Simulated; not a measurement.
Results of a calculation; reference values are marked as such.
The nuclear charge of the radium ion Ra+ is varied continuously with 87 electrons held in [Rn] 7s1. Code: a radial shooting solver on a logarithmic mesh with Libxc functionals. Model: Dirac Kohn-Sham, LDA (Slater exchange, Perdew-Wang correlation), spin-unpolarised, spherical densities, finite nucleus; Fermi nuclear charge, rms radius 5.7211 fm. By the Hellmann-Feynman theorem dE/dZ = E(electron-nucleus)/Z, the electronic potential at the nucleus (averaged over a nucleus of fixed radius).

| Z | E (hartree) | E(electron-nucleus)/Z (hartree) | HOMO | e(HOMO) (eV) | <r> HOMO (bohr) |
|---|---|---|---|---|---|
| 87 | -24305.7563 | -713.005 | 7s1/2 | -2.334 | 5.396 |
| 87.5 | -24663.9841 | -719.912 | 7s1/2 | -4.934 | 4.703 |
| 88 | -25025.6742 | -726.855 | 7s1/2 | -7.938 | 4.258 |
| 88.5 | -25390.8465 | -733.841 | 7s1/2 | -11.281 | 3.933 |
| 89 | -25759.5222 | -740.870 | 7s1/2 | -14.929 | 3.679 |

The central difference of E at Z = 88 is -726.862 hartree, to compare with the third column; the second derivative is -13.9 hartree.

Time and hardware: 5 timed runs behind this took 0.17 s of wall time each, on one thread (processor not recorded).
